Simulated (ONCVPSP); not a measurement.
**PBEsol ONCV dataset for H, scalar-relativistic all-electron reference.**

* Element: hydrogen (H)
* Generator: ONCVPSP 4.0.1
* Type: optimised norm-conserving Vanderbilt (ONCV)
* Functional: PBEsol
* Relativity: scalar-relativistic
* Frozen core: none
* Valence charge: 1
* Reference configuration: 1s1
* Partial waves: 1s: rc 1.35 bohr, ncon 3, nbas 6, qcut 4.7 1/bohr, 3 projectors, debl 2.2 Ha
* Local potential: polynomial inside 0.85 bohr (lpopt 4, dvloc0 0 Ha)
* Core correction: none

Results:

```json
{
 "Cutoffs needed": "9.9 Ha and 38 Ha (the cutoffs (Ha) at which the residual kinetic energy of the hardest occupied pseudo-wave falls to 1 and 0.1 mHa per electron)",
 "Ghost test": "no bound ghost flagged; no localised positive-energy state flagged"
}
```

Generation and tests took about 0.92 s on one core of a shared server CPU.
